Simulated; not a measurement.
Fm53+, configuration [Kr] 4d10 4f1.

Method: scalar-relativistic Kohn-Sham, BLYP, spin-polarised, spherical densities, finite nucleus; open shells are filled with parallel spins first (spin-orbit coupling, left out, can overturn this in heavy ions); Fermi nuclear charge, rms radius 5.89 fm (estimated from 0.836 A^(1/3) + 0.57 fm); computed with a radial shooting solver on a logarithmic mesh with Libxc functionals.

Energy parts (hartree):
part                       energy
total                 -32714.3462
kinetic                40389.3014
electron-nucleus      -79497.1675
Hartree                 6833.6134
exchange-correlation    -440.0935

Orbitals (lengths in bohr, moments of r in powers of bohr; r(max) is where P^2 peaks):
[
 {"orbital": "1s down", "occ.": "1", "eigenvalue (hartree)": "-5337.189", "r(max)": "0.006920", "<r>": "0.01200"},
 {"orbital": "1s up", "occ.": "1", "eigenvalue (hartree)": "-5337.189", "r(max)": "0.006920", "<r>": "0.01200"},
 {"orbital": "2s up", "occ.": "1", "eigenvalue (hartree)": "-1110.219", "r(max)": "0.04225", "<r>": "0.05032"},
 {"orbital": "2s down", "occ.": "1", "eigenvalue (hartree)": "-1110.216", "r(max)": "0.04225", "<r>": "0.05032"},
 {"orbital": "2p up", "occ.": "3", "eigenvalue (hartree)": "-911.6950", "r(max)": "0.03707", "<r>": "0.04810"},
 {"orbital": "2p down", "occ.": "3", "eigenvalue (hartree)": "-911.6920", "r(max)": "0.03707", "<r>": "0.04810"},
 {"orbital": "3s up", "occ.": "1", "eigenvalue (hartree)": "-358.6505", "r(max)": "0.1201", "<r>": "0.1294"},
 {"orbital": "3s down", "occ.": "1", "eigenvalue (hartree)": "-358.5728", "r(max)": "0.1200", "<r>": "0.1294"},
 {"orbital": "3p up", "occ.": "3", "eigenvalue (hartree)": "-304.2588", "r(max)": "0.1248", "<r>": "0.1352"},
 {"orbital": "3p down", "occ.": "3", "eigenvalue (hartree)": "-304.1735", "r(max)": "0.1248", "<r>": "0.1351"},
 {"orbital": "3d up", "occ.": "5", "eigenvalue (hartree)": "-263.6345", "r(max)": "0.1024", "<r>": "0.1233"},
 {"orbital": "3d down", "occ.": "5", "eigenvalue (hartree)": "-263.5681", "r(max)": "0.1024", "<r>": "0.1233"},
 {"orbital": "4s up", "occ.": "1", "eigenvalue (hartree)": "-157.2876", "r(max)": "0.2587", "<r>": "0.2648"},
 {"orbital": "4s down", "occ.": "1", "eigenvalue (hartree)": "-157.1802", "r(max)": "0.2587", "<r>": "0.2649"},
 {"orbital": "4p up", "occ.": "3", "eigenvalue (hartree)": "-138.0599", "r(max)": "0.2769", "<r>": "0.2829"},
 {"orbital": "4p down", "occ.": "3", "eigenvalue (hartree)": "-137.9636", "r(max)": "0.2770", "<r>": "0.2830"},
 {"orbital": "4d up", "occ.": "5", "eigenvalue (hartree)": "-122.0642", "r(max)": "0.2740", "<r>": "0.2835"},
 {"orbital": "4d down", "occ.": "5", "eigenvalue (hartree)": "-121.9670", "r(max)": "0.2740", "<r>": "0.2836"},
 {"orbital": "4f up", "occ.": "1", "eigenvalue (hartree)": "-107.9821", "r(max)": "0.2251", "<r>": "0.2607"},
 {"orbital": "4f down", "occ.": "0", "eigenvalue (hartree)": "-107.8612", "r(max)": "0.2251", "<r>": "0.2608"}
]

The highest occupied level is 4f up at -2938.3 eV. Spin moment in Bohr magnetons: 1. Summed over all electrons, <r^2> = 2.065 bohr^2, which gives a Langevin (diamagnetic) susceptibility term of -1.64 x 10^-6 cm^3/mol. For comparison, the ionisation energy in NIST's Atomic Spectra Database is 2950 eV (theoretical). In exact Kohn-Sham theory the highest level is minus the ionisation energy, but local and semilocal functionals leave it too shallow, through self-interaction and a potential that decays too fast; potentials with the right tail come closer.

Run time: the run behind this needed 0.29 s (wall time) on one thread (processor not recorded).
